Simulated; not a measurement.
Clusters of 9 atoms, capped: gap (eV) at several levels, gas phase, relaxed structures. Clusters are the lowest isomers that short searches found in that spin, judged at the geometry's level. HOMO and LUMO are taken over both spins. Singlets are spin-restricted. The structures are stationary points that may keep the symmetry of their start.

```csv
species,state,geometry,PBE-D4/def2-TZVP,r2SCAN-D4/def2-TZVP,PBE0-D4/def2-SVP,PBE0-D4/def2-TZVP
Ga3Cl6⁺,singlet,PBE-D4/def2-SVP,3.98,4.51,6.07,6.06
B3H6,doublet,PBE-D4/def2-TZVP,1.22,1.95,3.19,3.20
Ga4F5⁺,singlet,PBE0-D4/def2-SVP,4.36,4.71,6.04,6.06
C4H5⁺,singlet,PBE-D4/def2-SVP,5.90,6.55,8.55,8.55
Ga3H6⁺,singlet,PBE0-D4/def2-SVP,3.80,4.25,5.60,5.59
Ge5H4⁺,doublet,r2SCAN-D4/def2-SVP,0.61,1.01,2.12,2.13
Mg3H6,singlet,r2SCAN-D4/def2-TZVP,3.68,4.35,5.50,5.49
```

Question: Estimate the column for PBE-D4/def2-SVP.

Answer: Ga3Cl6⁺ 3.96; B3H6 1.22; Ga4F5⁺ 4.32; C4H5⁺ 5.88; Ga3H6⁺ 3.81; Ge5H4⁺ 0.60; Mg3H6 3.68.

Cost: 76 timed runs behind this (inputs of 9 atoms) needed 0.4 s to 4.8 min of wall time each (median 4.6 s), on 4 threads of various Arm Neoverse and Intel Xeon processors. The hosts were shared with other jobs. The program was a development build.
